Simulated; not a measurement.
## One elementary step

Start structure (CH3ClOZn, closed shell), relaxed at PBE0-D4/def2-TZVP:

Zn1  (-0.292, 0.954, 1.402)
O2  (-0.630, -0.368, 0.285)
C3  (0.093, -0.684, -0.875)
H4  (0.087, 0.129, -1.613)
Cl5  (-0.023, 2.467, 2.809)
H6  (-0.373, -1.557, -1.342)
H7  (1.139, -0.941, -0.665)
(Å)

The step: CH₃ClOZn ([CH3][O][Zn][Cl]) → ZnHCl ([Cl][ZnH]) + CH₂O ([CH2][O]) (still joined by a long Zn–O bond); bonds formed: Zn1–H4; bonds broken: C3–H4; bonds weakened to dative contacts: Zn1–O2. Program: an electronic-structure code. Basis: def2-TZVPP and def2-QZVPP. Cores are frozen in the correlated methods. The 3s and 3p shells of Cu and Zn are frozen; filled d shells are correlated. Extrapolation: Hartree–Fock as exp(−7.88 √X), correlation as X^−2.97. Energies below are by CCSD(T) at an estimated basis limit (MP2 extrapolated from triple and quadruple zeta, plus CCSD(T) − MP2 in triple zeta).

Problem. What are the electronic barrier and the energy of the step, from the start structure to the end structure? (To be estimated.)

Solution. The calculation gives: Barrier 41.15 kcal/mol; step energy 19.46 kcal/mol (uphill); reverse barrier, their difference, 21.69 kcal/mol. Barrier and step energy count from the start structure, the reverse barrier from the end structure.

The saddle point: One imaginary mode of 489i cm⁻¹.
```
  pair  start (Å)  saddle (Å)  end (Å)
Zn1–H4       3.15        1.65     1.53
Zn1–O2       1.76        2.05     2.29
 C3–H4       1.10        1.71     4.18
```

Zero-point energy (harmonic, PBE0-D4): ZPE is 26.65 kcal/mol at the start and 22.78 kcal/mol at the saddle, so the barrier goes from 41.15 to 37.29 kcal/mol.

First-order rate constant out of the start structure at 698 K by transition-state theory, with harmonic vibrational free energies alone and no tunnelling: ΔA‡ = 39.42 kcal/mol, so k = (kB T/h) exp(−ΔA‡/kB T) ≈ 10^1 s⁻¹ (an order of magnitude at best: rotation, the number of equivalent paths and anharmonicity are left out).

No T1 diagnostic of these runs exceeds 0.017.

Such eliminations are a main way in which metal alkyl precursors decompose in metal-organic vapour deposition.

Labels in which every atom is bracketed show which atoms are joined, not bond orders.

For scale, one of the runs: CCSD(T)/def2-TZVPP, 210 basis functions, launched by `dft run in.yaml --threads 4 --pin off --events-out ev --progress --plain --max-ram 9574MiB`. The run took 61 s on 4 CPU threads of an Arm Neoverse V2 (shared host), with 2.8 GiB of host memory at its peak.
